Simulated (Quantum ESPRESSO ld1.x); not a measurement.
The numbers below are computed, except where a source is named.
ld1.x (Quantum ESPRESSO 7.5) input

```
 &input
    zed=54.0,
    iswitch=1,
    rel=0,
    lsd=1,
    dft='PW',
    config='[Kr] 4d9.5 5s2 4f0.5 5p0 6s0 5d0 5f0',
    prefix='ld1',
    max_out_wfc=37,
    file_charge='ld1.rho',
 /
```

It prints:

```
     Program LD1 v.7.5 starts

     --------------------------- All-electron run ----------------------------

     atomic number is 54.00
     dft =PW   lsd =1 sic =0 latt =0  beta=0.20 tr2=1.0E-14
     Exchange-correlation= PW
                           (   1   4   0   0   0   0   0)
     mesh =1951 r(mesh) = 100.58629 a.u. xmin = -7.00 dx = 0.00800
     1 Ry =  13.60569312 eV

     n l     nl                  e(Ry)          e(Ha)          e(eV)
     1 0     1S 1( 1.00)     -2423.3870     -1211.6935    -32971.8600
     2 0     2S 1( 1.00)      -372.5926      -186.2963     -5069.3805
     2 1     2P 1( 3.00)      -351.1499      -175.5749     -4777.6375
     3 0     3S 1( 1.00)       -80.6589       -40.3294     -1097.4200
     3 1     3P 1( 3.00)       -71.5674       -35.7837      -973.7240
     4 0     4S 1( 1.00)       -19.0481        -9.5241      -259.1633
     4 1     4P 1( 3.00)       -15.8055        -7.9027      -215.0444
     3 2     3D 1( 5.00)       -54.6040       -27.3020      -742.9252
     4 2     4D 1( 5.00)       -10.2040        -5.1020      -138.8328
     5 0     5S 1( 1.00)        -6.2193        -3.1097       -84.6180
     4 3     4F 1( 0.50)        -4.1062        -2.0531       -55.8673
     5 1     5P 1( 0.00)        -5.2643        -2.6321       -71.6239
     6 0     6S 1( 0.00)        -3.0210        -1.5105       -41.1029
     5 2     5D 1( 0.00)        -3.7535        -1.8767       -51.0687
     5 3     5F 1( 0.00)        -2.2196        -1.1098       -30.1990
     1 0     1S 2( 1.00)     -2423.3866     -1211.6933    -32971.8541
     2 0     2S 2( 1.00)      -372.5783      -186.2891     -5069.1860
     2 1     2P 2( 3.00)      -351.1387      -175.5694     -4777.4858
     3 0     3S 2( 1.00)       -80.6420       -40.3210     -1097.1908
     3 1     3P 2( 3.00)       -71.5506       -35.7753      -973.4957
     4 0     4S 2( 1.00)       -18.9874        -9.4937      -258.3366
     4 1     4P 2( 3.00)       -15.7448        -7.8724      -214.2194
     3 2     3D 2( 5.00)       -54.5859       -27.2930      -742.6795
     4 2     4D 2( 4.50)       -10.1443        -5.0721      -138.0202
     5 0     5S 2( 1.00)        -6.1838        -3.0919       -84.1353
     4 3     4F 2( 0.00)        -4.0570        -2.0285       -55.1977
     5 1     5P 2( 0.00)        -5.2329        -2.6164       -71.1969
     6 0     6S 2( 0.00)        -3.0092        -1.5046       -40.9426
     5 2     5D 2( 0.00)        -3.7306        -1.8653       -50.7577
     5 3     5F 2( 0.00)        -2.2064        -1.1032       -30.0199

     final scf error:  8.8E-15 reached in  27 iterations

     Etot =  -14437.943637 Ry,   -7218.971819 Ha, -196438.230453 eV
     Total magnetization:    1.00 Bohr mag.

     Ekin =   14430.832551 Ry,    7215.416275 Ha,  196341.479198 eV
     Encl =  -33994.329688 Ry,  -16997.164844 Ha, -462516.417655 eV
     Eh   =    5471.742564 Ry,    2735.871282 Ha,   74446.850171 eV
     Exc  =    -346.189064 Ry,    -173.094532 Ha,   -4710.142167 eV

     normalization and overlap integrals

     s(1S/1S) =  1.000000  <r> =   0.0282  <r2> =    0.0011  r(max) =   0.0187
     s(1S/2S) = -0.000000
     s(1S/3S) =  0.000000
     s(1S/4S) =  0.000000
     s(1S/5S) = -0.000000
     s(1S/6S) = -0.000000
     s(2S/2S) =  1.000000  <r> =   0.1211  <r2> =    0.0172  r(max) =   0.1026
     s(2S/3S) = -0.000000
     s(2S/4S) =  0.000000
     s(2S/5S) = -0.000000
     s(2S/6S) = -0.000000
     s(2P/2P) =  1.000000  <r> =   0.1030  <r2> =    0.0129  r(max) =   0.0807
     s(2P/3P) = -0.000000
     s(2P/4P) =  0.000000
     s(2P/5P) = -0.000000
     s(3S/3S) =  1.000000  <r> =   0.3208  <r2> =    0.1174  r(max) =   0.2926
     s(3S/4S) =  0.000000
     s(3S/5S) =  0.000000
     s(3S/6S) = -0.000000
     s(3P/3P) =  1.000000  <r> =   0.3109  <r2> =    0.1119  r(max) =   0.2789
     s(3P/4P) = -0.000000
     s(3P/5P) = -0.000000
     s(4S/4S) =  1.000000  <r> =   0.7438  <r2> =    0.6242  r(max) =   0.6887
     s(4S/5S) = -0.000000
     s(4S/6S) = -0.000000
     s(4P/4P) =  1.000000  <r> =   0.7728  <r2> =    0.6791  r(max) =   0.7054
     s(4P/5P) =  0.000000
     s(3D/3D) =  1.000000  <r> =   0.2812  <r2> =    0.0934  r(max) =   0.2265
     s(3D/4D) =  0.000000
     s(3D/5D) =  0.000000
     s(4D/4D) =  1.000000  <r> =   0.8546  <r2> =    0.8472  r(max) =   0.7401
     s(4D/5D) =  0.000000
     s(5S/5S) =  1.000000  <r> =   1.6789  <r2> =    3.1377  r(max) =   1.5699
     s(5S/6S) = -0.000000
     s(4F/4F) =  1.000000  <r> =   1.2512  <r2> =    1.9262  r(max) =   0.8967
     s(4F/5F) =  0.000000
     s(5P/5P) =  1.000000  <r> =   1.8223  <r2> =    3.7051  r(max) =   1.7007
     s(6S/6S) =  1.000000  <r> =   3.1238  <r2> =   10.8501  r(max) =   3.0988
     s(5D/5D) =  1.000000  <r> =   2.1948  <r2> =    5.4031  r(max) =   2.0442
     s(5F/5F) =  1.000000  <r> =   3.0981  <r2> =   11.1200  r(max) =   3.0253
     s(1S/1S) =  1.000000  <r> =   0.0282  <r2> =    0.0011  r(max) =   0.0187
     s(1S/2S) = -0.000000
     s(1S/3S) =  0.000000
     s(1S/4S) =  0.000000
     s(1S/5S) = -0.000000
     s(1S/6S) = -0.000000
     s(2S/2S) =  1.000000  <r> =   0.1211  <r2> =    0.0172  r(max) =   0.1026
     s(2S/3S) =  0.000000
     s(2S/4S) = -0.000000
     s(2S/5S) =  0.000000
     s(2S/6S) = -0.000000
     s(2P/2P) =  1.000000  <r> =   0.1030  <r2> =    0.0129  r(max) =   0.0807
     s(2P/3P) = -0.000000
     s(2P/4P) =  0.000000
     s(2P/5P) = -0.000000
     s(3S/3S) =  1.000000  <r> =   0.3207  <r2> =    0.1173  r(max) =   0.2926
     s(3S/4S) = -0.000000
     s(3S/5S) = -0.000000
     s(3S/6S) = -0.000000
     s(3P/3P) =  1.000000  <r> =   0.3108  <r2> =    0.1118  r(max) =   0.2789
     s(3P/4P) =  0.000000
     s(3P/5P) =  0.000000
     s(4S/4S) =  1.000000  <r> =   0.7438  <r2> =    0.6242  r(max) =   0.6887
     s(4S/5S) =  0.000000
     s(4S/6S) = -0.000000
     s(4P/4P) =  1.000000  <r> =   0.7729  <r2> =    0.6792  r(max) =   0.7054
     s(4P/5P) = -0.000000
     s(3D/3D) =  1.000000  <r> =   0.2812  <r2> =    0.0933  r(max) =   0.2265
     s(3D/4D) = -0.000000
     s(3D/5D) =  0.000000
     s(4D/4D) =  1.000000  <r> =   0.8550  <r2> =    0.8481  r(max) =   0.7401
     s(4D/5D) =  0.000000
     s(5S/5S) =  1.000000  <r> =   1.6827  <r2> =    3.1522  r(max) =   1.5699
     s(5S/6S) = -0.000000
     s(4F/4F) =  1.000000  <r> =   1.2597  <r2> =    1.9549  r(max) =   0.8967
     s(4F/5F) =  0.000000
     s(5P/5P) =  1.000000  <r> =   1.8274  <r2> =    3.7260  r(max) =   1.7007
     s(6S/6S) =  1.000000  <r> =   3.1328  <r2> =   10.9129  r(max) =   3.1237
     s(5D/5D) =  1.000000  <r> =   2.2035  <r2> =    5.4457  r(max) =   2.0442
     s(5F/5F) =  1.000000  <r> =   3.1153  <r2> =   11.2499  r(max) =   3.0496

     ------------------------ End of All-electron run ------------------------
```

Run on one thread of a shared host, so times are rough (Intel(R) Xeon(R) Processor @ 2.60GHz): 0.71 s of CPU time, 0.74 s wall, 27 iterations on 1951 mesh points.
